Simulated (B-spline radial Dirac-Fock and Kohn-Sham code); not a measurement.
**X-ray form factors of meitnerium in several charge states**

Calculated with a radial finite-basis atomic code, using relativistic Hartree-Fock (Dirac-Fock) wave functions, averaged over the configuration.

Configurations: Mt⁹⁰⁺ [Ar] 3d1; Mt⁹¹⁺ [Ne] 3s2 3p6; Mt⁹³⁺ [Ne] 3s2 3p4; Mt⁹⁴⁺ [Ne] 3s2 3p3; Mt⁹⁵⁺ [Ne] 3s2 3p2; Mt⁹⁶⁺ [Ne] 3s2 3p1. The first column is f₀ of Mt⁹⁰⁺, the others are differences from it.

| s (Å⁻¹) | Mt⁹⁰⁺ | Δ Mt⁹¹⁺ | Δ Mt⁹³⁺ | Δ Mt⁹⁴⁺ | Δ Mt⁹⁵⁺ | Δ Mt⁹⁶⁺ |
| --- | --- | --- | --- | --- | --- | --- |
| 0 | 19.000 | -1.000 | -3.000 | -4.000 | -5.000 | -6.000 |
| 0.05 | 18.997 | -1.000 | -2.999 | -3.999 | -4.999 | -5.998 |
| 0.1 | 18.989 | -0.999 | -2.997 | -3.996 | -4.995 | -5.994 |
| 0.15 | 18.976 | -0.998 | -2.993 | -3.990 | -4.988 | -5.985 |
| 0.2 | 18.957 | -0.996 | -2.987 | -3.983 | -4.978 | -5.974 |
| 0.25 | 18.933 | -0.994 | -2.980 | -3.973 | -4.966 | -5.960 |
| 0.3 | 18.904 | -0.991 | -2.971 | -3.961 | -4.952 | -5.942 |
| 0.35 | 18.870 | -0.988 | -2.961 | -3.948 | -4.934 | -5.921 |
| 0.4 | 18.830 | -0.985 | -2.949 | -3.932 | -4.914 | -5.897 |
| 0.45 | 18.785 | -0.981 | -2.936 | -3.914 | -4.892 | -5.871 |
| 0.5 | 18.736 | -0.976 | -2.921 | -3.894 | -4.867 | -5.841 |
| 0.6 | 18.621 | -0.966 | -2.886 | -3.848 | -4.809 | -5.772 |
| 0.7 | 18.488 | -0.954 | -2.847 | -3.794 | -4.742 | -5.691 |
| 0.8 | 18.335 | -0.940 | -2.801 | -3.733 | -4.666 | -5.600 |
| 0.9 | 18.165 | -0.924 | -2.750 | -3.665 | -4.581 | -5.498 |
| 1 | 17.977 | -0.907 | -2.695 | -3.591 | -4.488 | -5.386 |
| 1.1 | 17.774 | -0.889 | -2.635 | -3.510 | -4.387 | -5.265 |
| 1.2 | 17.555 | -0.870 | -2.570 | -3.423 | -4.278 | -5.135 |
| 1.4 | 17.077 | -0.827 | -2.430 | -3.235 | -4.043 | -4.853 |
| 1.6 | 16.552 | -0.780 | -2.277 | -3.031 | -3.787 | -4.546 |
